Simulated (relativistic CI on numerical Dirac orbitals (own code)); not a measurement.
Cf⁵⁶⁺: sensitivity of the levels to the model

Base calculation: Dirac-Coulomb-Breit CI, KLI orbitals optimised for each configuration, model QED (radiative potential, 1s self-energy scaled to tabulated hydrogen-like ionisation energies), unscaled Slater integrals.

Configurations in the expansion (outside the closed core [Ar] 3d10): 4s2 4p6 4d6, 4s2 4p6 4d5 4f, 4s2 4p5 4d7, 4s2 4p4 4d8, 4s 4p6 4d7, 4s 4p6 4d6 4f, 4p6 4d8, 4s 4p5 4d8, 4s2 4p6 4d5 5s, 4s2 4p6 4d5 5d, 4s2 4p4 4d7 5s, 4s2 4p6 4d4 5s2, 4s2 4p6 4d5 6s, 4s 4p6 4d6 5s, 4p6 4d7 5s, 4s 4p6 4d5 5s2. Levels of other configurations are missing.

Variants: (1) only the first configuration. Shifts of the energy above 4s2 4p6 4d6 3F_4, in cm⁻¹, for the lowest level and the first level of each name with at least 55 % of one term (blank where a level changes its place among those of its configuration and J or its character, or is not in the variant):

| Level | Base | Δ(1) |
| --- | --- | --- |
| 4s2 4p6 4d6 3F_4 | 0 | 0 |
| 4s2 4p6 4d6 3P_0 | 126606 | +10376 |
| 4s2 4p6 4d6 3G_5 | 645968 | -4937 |
| 4s2 4p6 4d6 3H_6 | 649972 | -6907 |
| 4s2 4p6 4d6 3P_1 | 749125 | +4188 |
| 4s2 4p6 4d6 3F_3 | 758299 | +3121 |
| 4s2 4p6 4d6 5D_2 | 1220510 | -2223 |
| 4s2 4p6 4d6 5D_0 | 1231422 | -1233 |
| 4s2 4p6 4d6 3H_5 | 1277975 | -6044 |
| 4s2 4p6 4d6 1I_6 | 1298023 | -7793 |
| 4s2 4p6 4d6 1S_0 | 1572462 | +11997 |
| 4s2 4p5 4d7 3P°_0 | 2725761 |  |

At this charge energies of transitions that change n are usually good to better than 1 %, and those within a shell (Δn = 0) to a few per cent.

Ionisation energy from the two ground configurations alone: base 3503.54 eV. The NIST ASD value (theoretical) is 3503 eV.

LS names give the leading component of a level, which can be under half, so a name can repeat, a term be missing and a line seem to break the LS rules.

Of two timed runs behind this, the shorter took 0.07 s of wall time and the longer 2.6 s, on one thread (processor not recorded).
